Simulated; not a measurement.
## Relative stability

Two relaxed structures of C$_{2}$H$_{4}$OSi, closed shell (PBE0-D4/def2-TZVP; forces vanish, vibrations not checked).

A:

```
atom    x (Å)    y (Å)    z (Å)
  C1  -0.8011   1.2630  -0.4543
 Si2   0.5072   0.1745  -0.3723
  C3   0.3656  -1.3595   0.7378
  O4   1.2460  -2.1751   0.8492
  H5  -0.7970   2.1594  -1.0636
  H6  -1.7100   1.0961   0.1141
  H7   1.7791   0.3226  -1.1097
  H8  -0.5898  -1.4810   1.2989
```

B:

| atom | x (Å) | y (Å) | z (Å) |
| --- | --- | --- | --- |
| C1 | 0.4831 | 0.0084 | -0.2474 |
| Si2 | -0.7919 | 1.1471 | -0.3802 |
| C3 | 0.3742 | -1.1630 | 0.6003 |
| O4 | 1.2379 | -2.0004 | 0.7351 |
| H5 | -0.7125 | 2.3482 | -1.2344 |
| H6 | -2.0574 | 0.9846 | 0.3642 |
| H7 | 1.4152 | 0.1242 | -0.7927 |
| H8 | -0.5876 | -1.2645 | 1.1502 |

Basis: def2-TZVPP; cores frozen in the correlated methods. B3LYP uses VWN-RPA correlation.

Q: Which structure is lower at CCSD(T), and by how much? (Judge from chemistry; the value comes from the calculation.)

A: Computed: B, by 7.58 kcal/mol (electronic energy, against the other). By their contacts, A is C₂H₄OSi (C=[SiH]C=O) and B is C₂H₄OSi (O=CC=[SiH2]).

All methods give the same order:

```
   method  E(B) − E(A) (kcal/mol)
   PBE-D4                   -7.86
r2SCAN-D4                   -8.50
  PBE0-D4                   -8.99
 B3LYP-D4                   -8.18
  wB97M-V                   -7.99
       HF                  -10.03
      MP2                   -9.26
     CCSD                   -7.79
  CCSD(T)                   -7.58
```

T1 diagnostic: at most 0.018. The restricted Hartree–Fock reference is unstable towards an unrestricted one at one or more of these structures.

For scale, one of the runs: CCSD(T)/def2-TZVPP, 191 basis functions, launched by `dft run in.yaml --threads 2 --pin off --events-out ev --progress --plain --max-ram 4352MiB`. The run took 43 s on 2 CPU threads of an Arm Neoverse V2 (shared host), with 2.1 GiB of host memory at its peak.
